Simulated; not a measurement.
Species: Np III. Configuration: [Rn] 5f5.

Method: scalar-relativistic Kohn-Sham, PW91, spin-polarised, spherical densities, finite nucleus; open shells are filled with parallel spins first (spin-orbit coupling, left out, can overturn this in heavy ions); Fermi nuclear charge, rms radius 5.7436 fm; computed with a radial shooting solver on a logarithmic mesh with Libxc functionals.

Energy parts (eV):
| part | energy |
|---|---|
| total | -782329.85 |
| kinetic | 922935.12 |
| electron-nucleus | -1982005.53 |
| Hartree | 289891.32 |
| exchange-correlation | -13150.77 |

Orbitals (lengths in bohr, moments of r in powers of bohr; <r^-3> diverges for s and p1/2; r(90%) holds 90 % of the orbital's charge):
\begin{tabular}{lrrrrr}
orbital & occ. & eigenvalue (eV) & <r^4> & <r^-3> & r(90%) \\ \hline
1s down & 1 & -119041.9 & 1.850e-07 & - & 0.0249 \\
1s up & 1 & -119041.9 & 1.850e-07 & - & 0.0249 \\
2s up & 1 & -22361.07 & 0.00002520 & - & 0.0882 \\
2s down & 1 & -22361.06 & 0.00002520 & - & 0.0882 \\
2p up & 3 & -18523.54 & 0.00002316 & 49740 & 0.0862 \\
2p down & 3 & -18523.53 & 0.00002316 & 49740 & 0.0862 \\
3s up & 1 & -5673.604 & 0.0008881 & - & 0.214 \\
3s down & 1 & -5673.171 & 0.0008880 & - & 0.214 \\
3p up & 3 & -4610.530 & 0.001067 & 12120 & 0.224 \\
3p down & 3 & -4610.079 & 0.001066 & 12120 & 0.224 \\
3d up & 5 & -3699.920 & 0.0008246 & 1334 & 0.211 \\
3d down & 5 & -3699.569 & 0.0008245 & 1334 & 0.211 \\
4s up & 1 & -1462.254 & 0.01785 & - & 0.450 \\
4s down & 1 & -1461.967 & 0.01785 & - & 0.450 \\
4p up & 3 & -1114.901 & 0.02490 & 3204 & 0.490 \\
4p down & 3 & -1114.662 & 0.02489 & 3203 & 0.490 \\
4d up & 5 & -769.4933 & 0.03121 & 322.1 & 0.520 \\
4d down & 5 & -769.2328 & 0.03118 & 322.0 & 0.520 \\
4f up & 7 & -405.3517 & 0.03543 & 72.28 & 0.538 \\
4f down & 7 & -404.9351 & 0.03532 & 72.28 & 0.537 \\
5s up & 1 & -334.4767 & 0.3197 & - & 0.922 \\
5s down & 1 & -333.0303 & 0.3170 & - & 0.920 \\
5p up & 3 & -226.7387 & 0.5304 & 763.1 & 1.05 \\
5p down & 3 & -224.7973 & 0.5248 & 769.4 & 1.05 \\
5d up & 5 & -114.4910 & 1.097 & 62.41 & 1.26 \\
5d down & 5 & -112.0270 & 1.086 & 63.12 & 1.26 \\
6s up & 1 & -61.2467 & 7.855 & - & 2.06 \\
6s down & 1 & -58.5636 & 8.120 & - & 2.07 \\
6p up & 3 & -35.8000 & 19.27 & 119.8 & 2.58 \\
6p down & 3 & -33.6619 & 20.70 & 114.6 & 2.63 \\
5f up & 5 & -15.3117 & 15.10 & 5.836 & 2.35 \\
5f down & 0 & -12.7651 & 19.97 & 5.609 & 2.51 \\
\end{tabular}

The highest occupied level is 5f up at -15.312 eV. The density falls to 0.001 e/bohr^3 at r = 3.78 bohr. Summed over all electrons, <r^2> = 57.44 bohr^2, which gives a Langevin (diamagnetic) susceptibility term of -45.5 x 10^-6 cm^3/mol. Spin moment in Bohr magnetons: 5. The electron density at the nucleus is 7.467e+06 e/bohr^3 (large components only). For comparison, the ionisation energy in NIST's Atomic Spectra Database is 19.7 eV (semi-empirical). In exact Kohn-Sham theory the highest level is minus the ionisation energy, but local and semilocal functionals leave it too shallow, through self-interaction and a potential that decays too fast; potentials with the right tail come closer.

Cost: the run behind this took 0.44 s on one thread (processor not recorded).
